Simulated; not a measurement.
Reactions of `[NH2][Zn][SiH2]F`.

Calculated with an electronic-structure code (gas phase, PBE0-D4/def2-TZVP geometries, no zero-point term in ΔE). CCSD(T)/CBS adds triple-zeta CCSD(T) − MP2 to the extrapolated MP2 energy (def2 sets, frozen cores). This one scheme is used for every species. Functionals use def2-TZVPP. B3LYP here is the variant with VWN-RPA as its local correlation; programs differ in this. Scalar relativity is left out up to krypton. Each species was taken in one conformer, which may not be the lowest.

| reaction | B3LYP-D4 (kJ/mol) | CCSD(T)/CBS(def2) (kJ/mol) |
| --- | --- | --- |
| `[NH2][Zn][SiH2]F` + BH₃ → `[BH2][Zn][NH2]` + `F[SiH3]` | 29 | 26 |
| `[NH2][Zn][SiH2]F` + `O[SiH2][SiH3]` → `F[SiH2]O[SiH2][SiH3]` + `[NH2][ZnH]` | -118 | -118 |
| `[NH2][Zn][SiH2]F` → `F[SiH]` + `[NH2][ZnH]` | 211 | 218 |
| `[NH2][Zn][SiH2]F` + NH₃ → `[NH2][Zn][NH2]` + `F[SiH3]` | 9 | 1 |
| `[NH2][Zn][SiH2]F` + `CNC` → `C[N](C)[Zn][NH2]` + `F[SiH3]` | 17 | 10 |

Largest T1 diagnostic: 0.016, for `[NH2][ZnH]`.

Wall times of runs on species here: PBE0-D4/def2-TZVP vibrational analysis (11 runs), 3.5 s to 5.4 min each. They ran on 2 to 4 threads of various AMD EPYC and Arm Neoverse processors (where recorded). Some shared hosts; development build.
